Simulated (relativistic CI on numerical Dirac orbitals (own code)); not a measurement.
# One change at a time: Pa81+

Base calculation: Dirac-Coulomb-Breit CI, KLI orbitals optimised for each configuration, a model potential for QED, unscaled Slater integrals.

Configuration list (outside the closed core 1s2): 2s²2p⁶, 2s²2p⁵3s, 2s²2p⁵3p, 2s²2p⁵3d, 2s2p⁶3s, 2s2p⁶3p, 2s2p⁶3d, 2s²2p⁵4s, 2s²2p⁵4p, 2s²2p⁵4d, 2s²2p⁵4f, 2s²2p⁴3s², 2s²2p⁴3s3p, 2s²2p⁴3s3d, 2s²2p⁴3p², 2s2p⁶4s. Levels of other configurations are missing.

The lowest level and the first level of each name with at least 55 % of one term (blank where a level has no safe partner in the second run):

```tsv
Level	Base (eV)	Shift (eV)
2s²2p⁶ ¹S0	0.0	0.0
2s²2p⁵3s ³P°2	12585.5	-3.1
2s²2p⁵3s ¹P°1	12597.2	-3.1
2s²2p⁵3p ³D3	13829.6	-3.0
2s²2p⁵3p ¹P1	13830.8	-3.0
2s²2p⁵3p ³P2	13847.7	-3.0
2s²2p⁵3p ¹S0	13925.5	-1.7
2s²2p⁵3d ³P°0	14037.9	-3.7
2s²2p⁵3d ³P°1	14050.4	-3.7
2s²2p⁵3d ³F°4	14268.2	-3.6
2s²2p⁵3d ³D°3	14291.4	-3.6
2s²2p⁵3d ¹P°1	14326.9	-3.5
2s²2p⁵3s ³P°0	16289.1	-2.7
2s²2p⁵3s ³P°1	16292.4	-2.7
```

At this charge energies of transitions that change n are usually good to better than 1 %, and those within a shell (Δn = 0) to a few per cent.

One thing was changed in a second run, which moved the levels as shown. Which?
A. configuration mixing switched off
B. Breit term removed
C. QED terms removed
D. one mean potential for all configurations

D. One mean potential for all configurations. One potential for all configurations removes the relaxation of the orbitals, which moves whole configurations and changes the integrals a little.

LS names give the leading component of a level, which can be under half, so a name can repeat, a term be missing and a line seem to break the LS rules.

Time and hardware: of two timed runs behind this, the shorter took 0.55 s of wall time and the longer 0.72 s, on one thread (processor not recorded).
